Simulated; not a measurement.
Input:

Input:
```yaml
crystal:
  periodic: [false, false, false]
  atoms:
    - {symbol: Zn, position_ang: [0.00000000, 0.00000000, 0.00000000]}
    - {symbol: Cl, position_ang: [0.00000000, 0.00000000, 2.12837565]}
    - {symbol: Cl, position_ang: [-0.00000000, -0.00000000, -2.12837565]}
basis:
  gaussian:
    orbitals: def2-SVPD
total_charge: 1
magnetization: {spin_polarized: true, initial_magnetization: 1}
correlation: {method: ccsd_t, electrons: outside_noble_gas}
output: {forces: true}
```

Problem. Which total energy does the run end on?

Solution. -2696.58920 Eh (CCSD(T)/def2-SVPD). The basis has 88 functions.

The spin state was set by rule; other spins were not relaxed.

The energy belongs to a symmetry-broken solution: the Hartree–Fock reference spreads the charge unevenly over the two equivalent chlorines, so the forces on them differ too. Another determinant, higher in Hartree–Fock energy, gives a slightly lower CCSD(T) energy, -2696.5915 Eh.
